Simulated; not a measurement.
Calculated with an electronic-structure code (gas phase, PBE0-D4/def2-TZVP geometries, no zero-point term in ΔE). CBS: MP2 limit from def2 TZ/QZ plus the TZ coupled-cluster correction, frozen cores. DFT in def2-TZVPP. Each species was taken in one conformer, which may not be the lowest.

Reaction (cleavage of the Si–Si bond): `CB(O)[SiH2][SiH3]` + `NB(O)Cl` → `NB(Cl)O[SiH3]` + `CB(O)[SiH3]`

Is it downhill or uphill in electronic energy at CCSD(T)/CBS, and by how much? (Estimate.)

Computed: Downhill: ΔE = -72.7 kJ/mol.

What do these levels give: PBE0-D4, ωB97X-V, ωB97M-V, B2PLYP, PBE, HF/def2-TZVPP, CCSD/def2-TZVPP, CCSD(T)/def2-TZVPP, HF/def2-QZVPP, MP2/def2-QZVPP, HF/CBS(def2), CCSD/CBS(def2)? (Estimate.)

The calculation gave: PBE0-D4 -53.5, ωB97X-V -70.4, ωB97M-V -73.9, B2PLYP -77.5, PBE -46.8, HF/def2-TZVPP -99.8, CCSD/def2-TZVPP -76.2, CCSD(T)/def2-TZVPP -72.3, HF/def2-QZVPP -102.4, MP2/def2-QZVPP -79.0, HF/CBS(def2) -102.7, CCSD/CBS(def2) -76.6 kJ/mol.

Largest T1 diagnostic among the species: 0.014.

In def2-TZVPP, CCSD(T) changes the Hartree–Fock value by +27.5 kJ/mol (the triples alone add +3.8 kJ/mol) and MP2 changes it by +21.9 kJ/mol. From PBE to PBE0 (25 % exact exchange), in def2-TZVPP and without D4, ΔE moves by −7.4 kJ/mol.

Wall-clock times of runs on species here (7 to 14 atoms): PBE0-D4/def2-TZVPP single point (4 runs), 1.9 to 3.8 s each; CCSD(T)/def2-TZVPP single point (4 runs), 26 s to 7.2 min each. They ran on 2 to 4 threads of various Arm Neoverse and Intel Xeon processors (where recorded). Some hosts were shared, and the program was a development build.
